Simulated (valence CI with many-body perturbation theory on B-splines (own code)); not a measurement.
# Run record, At⁴³⁺

Calculated by configuration interaction combined with many-body perturbation theory (CI+MBPT): six valence electrons over a frozen Dirac-Fock core [Kr], radial functions for each j: 7 s, 7 p, 8 d, 6 f, 4 g, 1 h, with the one-electron correlation potential Σ1 (screened to all orders), the two-electron term Σ2, the three-electron term Σ3, Breit, model QED; selected single and double excitations, second order for the rest, scaled by the run's own slope (own B-spline code, finite nucleus).

Command, and the settings that its task file holds:

```sh
python run_cv.py task.json out
```

```
atom At  Z=85  mass_number=210  rms_radius_fm=5.5391
core [Kr]
valence 4d6
avg = 1
basis = M
breit = 1
cap = 60000
capref = 1200
cscale = 1
de = 0.0
dress = 0
eps = 2e-08
extrap = 1
h = 0.27
hh = 1
l2 = 3
lcore = 6
maxit = 60
n2 = 5
natural = 1
nlev = 35
nno = [4, 4, 5, 4, 3, 1]
nroot = 26
nsp = [3, 3, 3, 2, 1, 0]
pt2 = 1
qed = 1
rpa = 1
s1 = 1
s2 = 1
s3 = 1
screen = 1
tol = 2e-05
whole = 1
```

It took 17 min on 1 thread of Intel(R) Xeon(R) Processor @ 2.30GHz, with other jobs on the host.

Log. The first blocks belong to the next ion, which gives the ionisation energy. Fields: 2J, parity (1 odd), roots, reference size, generating configurations, candidates as configurations/state functions, variational space P, stored matrix elements, Davidson steps; e2 is the range of second-order energies in hartree. The first line gives the box (bohr), its intervals, the orbitals and the steps of their self-consistent field. Window is the range of levels sought, series limit the energy at which the first omitted orbital would enter, core excitation an estimate of the first excitation out of the core, left out the lowest levels not solved, and shifts from estimates the range by which levels moved from their first estimate, all in cm⁻¹.

```
rmax 3.4 intervals 57 orbitals 59 references ['4d6', '4d5 4f', '4d4 4f2', '4d5 5s', '4d5 5p'] scf 5 t 1.1
2J=5 par=0 roots 2 ref 10 generators 4 cand 3466/45082 P 622/5997 nnz 9e+06 it 5
2J=5 par=0 roots 2 ref 10 generators 12 cand 14871/476079 P 2077/28028 nnz 1.4e+08 it 6
   second order: generators 15 cand 14257/488814 e2 -0.00023 -0.00013
reference levels 2432, estimated 34, window 1225201 1/cm; series limit 11306753, core excitation 1619340
2J=8 par=0 roots 7 ref 321 generators 14 cand 17656/1566609 P 557/11979 nnz 3e+07 it 7
2J=8 par=0 roots 7 ref 321 generators 16 cand 17256/1557447 P 1568/32809 nnz 2e+08 it 8
   second order: generators 25 cand 28450/2805354 e2 -0.00311 -0.00228
2J=4 par=0 roots 8 ref 273 generators 13 cand 17754/1207749 P 622/11984 nnz 2.9e+07 it 7
2J=4 par=0 roots 8 ref 273 generators 16 cand 17297/1198514 P 1825/33248 nnz 1.9e+08 it 8
   second order: generators 25 cand 30408/2307304 e2 -0.00253 -0.00137
2J=0 par=0 roots 5 ref 76 generators 14 cand 16819/276345 P 2490/11999 nnz 2.1e+07 it 5
2J=0 par=0 roots 5 ref 76 generators 16 cand 14880/266920 P 3936/27274 nnz 6.1e+07 it 6
   second order: generators 30 cand 31878/566634 e2 -0.00029 -0.00012
2J=6 par=0 roots 6 ref 300 generators 10 cand 15585/1429432 P 460/11978 nnz 3.2e+07 it 7
2J=6 par=0 roots 6 ref 300 generators 12 cand 16092/1449953 P 1272/31583 nnz 1.9e+08 it 8
   second order: generators 23 cand 28318/2637490 e2 -0.00273 -0.00210
2J=2 par=0 roots 4 ref 168 generators 10 cand 15484/769728 P 800/11979 nnz 3e+07 it 6
2J=2 par=0 roots 4 ref 168 generators 12 cand 15715/777614 P 2243/32966 nnz 1.8e+08 it 8
   second order: generators 20 cand 27231/1411924 e2 -0.00071 -0.00055
2J=10 par=0 roots 2 ref 272 generators 6 cand 14759/1465179 P 472/11887 nnz 3.4e+07 it 5
2J=10 par=0 roots 2 ref 272 generators 9 cand 16030/1492163 P 1241/29938 nnz 1.9e+08 it 5
   second order: generators 13 cand 22268/2246725 e2 -0.00190 -0.00189
2J=12 par=0 roots 2 ref 232 generators 6 cand 14631/1302684 P 595/11990 nnz 3.4e+07 it 5
2J=12 par=0 roots 2 ref 232 generators 9 cand 15803/1322855 P 1571/30321 nnz 1.9e+08 it 5
   second order: generators 13 cand 21834/1967957 e2 -0.00120 -0.00114
left out: unestimated 1957182, estimated none, shifts from estimates -851 to 844
operators 2.8
```

The Davidson iterations converged.

The last digits are not significant, and no measured levels were compared; by estimate large intervals hold to a few tenths of a per cent, small ones and those within an open d or f shell to about a per cent. Among the levels kept, up to 710 cm⁻¹ of a level comes from second order outside the variational space, and about a tenth of that is noise between levels of different J, which matters for small intervals. Only levels of the ground parity were solved; by the run's estimate the other parity begins above the list, which can be wrong where configurations are misplaced.

* Valence energy: -528.3718 hartree
* Ionisation energy: 2204.6 eV (NIST: 2203 ± 4 eV (theoretical))
* Reference configurations for the orbitals: 4d6, 4d5 4f, 4d4 4f2, 4d5 5s, 4d5 5p
* Radial orbitals: 59
* Box radius: 3.394 bohr
* Largest variational space: 33248
* Lowest levels: (4d3/2^4 4d5/2^2) J=4 0, (4d3/2^4 4d5/2^2) J=2 27505, (4d3/2^4 4d5/2^2) J=0 96542, (4d3/2^3 4d5/2^3) J=3 [a] 269250, (4d3/2^3 4d5/2^3) J=4 [a] 275060, (4d3/2^3 4d5/2^3) J=1 [a] 287320, (4d3/2^3 4d5/2^3) J=5 306740, (4d3/2^3 4d5/2^3) J=6 309440, (4d3/2^3 4d5/2^3) J=2 [a] 330040, (4d3/2^3 4d5/2^3) J=3 [b] 336440, (4d3/2^3 4d5/2^3) J=0 365800, (4d3/2^3 4d5/2^3) J=1 [b] 384800, (4d3/2^3 4d5/2^3) J=4 [b] 388580, (4d3/2^3 4d5/2^3) J=2 [b] 389160 cm⁻¹

Levels are named by their leading jj configuration (3d3/2^4 stands for four electrons in 3d with j = 3/2), which in mixed levels can hold well under half, so a name can repeat and another be missing. Letters in brackets count levels of one name in rising energy.
